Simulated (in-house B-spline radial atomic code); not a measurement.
The outermost shell (largest non-relativistic mean radius) with and without relativity; Dirac values are averaged over j. Computed with a B-spline radial code for spherical atoms: non-relativistic Hartree-Fock and Dirac-Hartree-Fock, averages of the configuration (point nuclei without relativity, finite nuclei with it).

For ions that NIST doesn't list, the configuration is carried over from the isoelectronic series.

| ion | configuration | outermost shell | radius non-relativistic (bohr) | radius Dirac (bohr) | radius change (%) | level non-relativistic (eV) | level Dirac (eV) | spin-orbit splitting (eV) |
| --- | --- | --- | --- | --- | --- | --- | --- | --- |
| Si2+ | [Ne] 3s2 | 3s | 1.9863 | 1.982 | -0.21323 | -32.163 | -32.23 | - |
| Ti2+ | [Ar] 3d2 | 3d | 1.4022 | 1.4093 | 0.50832 | -26.880 | -26.708 | 0.040797 |
| Rh2+ | [Kr] 4d7 | 4d | 1.4199 | 1.4325 | 0.8817 | -32.686 | -32.188 | 0.46307 |
| Cs2+ | [Kr] 4d10 5s2 5p5 | 5p | 2.021 | 1.9971 | -1.1785 | -33.530 | -33.753 | 1.9342 |
| Yb2+ | [Xe] 4f14 | ? | ? | ? | ? | ? | ? | ? |
| Pt2+ | [Xe] 4f14 5d8 | 5d | 1.5166 | 1.5413 | 1.63 | -32.926 | -31.756 | 1.5575 |
| Hs2+ | [Rn] 5f14 6d5 7s1 | ? | ? | ? | ? | ? | ? | ? |
| Og2+ | [Rn] 5f14 6d10 7s2 7p4 | 7p | 2.5942 | 2.407 | -7.2168 | -26.249 | -28.607 | 12.707 |

Question: Fill in the row of Yb2+.

Answer: outermost shell: 5p; radius non-relativistic (bohr): 1.516; radius Dirac (bohr): 1.4554; radius change (%): -3.9927; level non-relativistic (eV): -46.148; level Dirac (eV): -48.524; spin-orbit splitting (eV): 6.4707.

Question: Fill in the row of Hs2+.

Answer: outermost shell: 7s; radius non-relativistic (bohr): 3.2016; radius Dirac (bohr): 2.5556; radius change (%): -20.175; level non-relativistic (eV): -20.279; level Dirac (eV): -26.69.

Run times: 16 timed runs behind this took 0.05 to 2.4 s of wall time each (median 0.48 s), on one thread (processor not recorded).
